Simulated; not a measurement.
Reactions of CdFH3OSi (`[F][Cd][O][SiH3]`).

Isolated molecules relaxed with PBE0-D4/def2-TZVP; ΔE leaves out vibrations. CCSD(T)/CBS adds triple-zeta CCSD(T) − MP2 to the extrapolated MP2 energy (def2 sets, frozen cores). This one scheme is used for every species. Functionals use def2-TZVPP. B3LYP here is the variant with VWN-RPA as its local correlation; programs differ in this. Elements past krypton have def2 core potentials. For Cd, In outer-core shells are correlated without core-valence functions, which leaves a few kJ/mol of doubt a bond. One conformer a species, not always the lowest.

| reaction | B3LYP-D4 (kJ/mol) |
| --- | --- |
| `[F][Cd][O][SiH3]` + `F[CH2][InH2]` → `F[CH2][InH][SiH3]` + `[OH][Cd][F]` | 71 |
| `[F][Cd][O][SiH3]` + `OBF` → `FBO[SiH3]` + `[OH][Cd][F]` | 18 |
| `[F][Cd][O][SiH3]` + `CSCS` → `CSCS[SiH3]` + `[OH][Cd][F]` | 45 |
| `[F][Cd][O][SiH3]` + `CNB[SiH3]` → `CN([SiH3])B[SiH3]` + `[OH][Cd][F]` | 76 |
| `[F][Cd][O][SiH3]` + HCl → `[SiH3][O][Cd][Cl]` + H–F | -82 |
| `[F][Cd][O][SiH3]` + `[NH2][In]([F])[SH]` → `[NH2][Cd][F]` + `[F][In]([SH])[O][SiH3]` | -2 |
| `[F][Cd][O][SiH3]` + CH₃OH → `C[O][Cd][F]` + silanol | 24 |
| `[F][Cd][O][SiH3]` + CH₃SH → `C[S][Cd][F]` + silanol | -62 |
| `[F][Cd][O][SiH3]` + NH₃ → `[NH2][Cd][F]` + silanol | 28 |
| `[F][Cd][O][SiH3]` + HCl → `[F][Cd][Cl]` + silanol | -93 |

Q: Give the CCSD(T)/CBS values in the same order. (Best estimate.)

A: Computed: 70, 19, 44, 74, -92, -2, 29, -62, 29, -95 kJ/mol.

Largest T1 diagnostic: 0.018, for `C[O][Cd][F]`.

Wall-clock times of runs on species here (2 to 15 atoms): PBE0-D4/def2-TZVPP single point (23 runs), 0.15 to 7 s each; PBE0-D4/def2-TZVP vibrational analysis (20 runs), 1.2 s to 4.4 min each. They ran on 2 to 4 threads of various AMD EPYC, Arm Neoverse and Intel Xeon processors (where recorded). Some hosts were shared, and the program was a development build.
